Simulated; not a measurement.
```yaml
crystal:
  periodic: [false, false, false]
  atoms:
    - {symbol: Si, position_ang: [-1.540701, 1.032853, 0.704476]}
    - {symbol: Si, position_ang: [0.954112, -1.986457, 0.430169]}
    - {symbol: Si, position_ang: [-0.656269, 2.996414, -0.244378]}
    - {symbol: Si, position_ang: [-1.705911, -1.191798, -0.521695]}
    - {symbol: C, position_ang: [1.200969, 0.539637, 0.089093]}
    - {symbol: C, position_ang: [-0.426222, -2.365578, -0.602589]}
    - {symbol: C, position_ang: [0.227709, 1.473938, 0.092451]}
    - {symbol: C, position_ang: [1.946312, -0.498999, 0.052483]}
basis:
  gaussian: {orbitals: def2-TZVPD, initial_orbitals: start.molden}
total_charge: -1
magnetization: {spin_polarized: true, initial_magnetization: 1}
hamiltonian: {xc: {name: wB97M-V}}
scf: {omitted_lower_state_checks: [starts]}
output: {orbitals: {seedname: orbitals}}
```

The file start.molden holds the orbitals of an earlier run on this structure, at another level or in another basis.

```sh
$ dft run in.yaml --threads 4 --pin off --events-out ev --progress --plain --max-ram 4787MiB
```

Problem. Does this run fit into the memory that it is given?

Solution. No. It has 320 basis functions, and the program plans for 5.26 GiB where 4.67 GiB are given.

Timing: the wB97M-V/def2-TZVPD single point behind this (8 atoms in its input) lasted 4.5 s of wall time on 4 threads of Arm Neoverse V2. The host was shared, so the time is rough. The program was a development build.
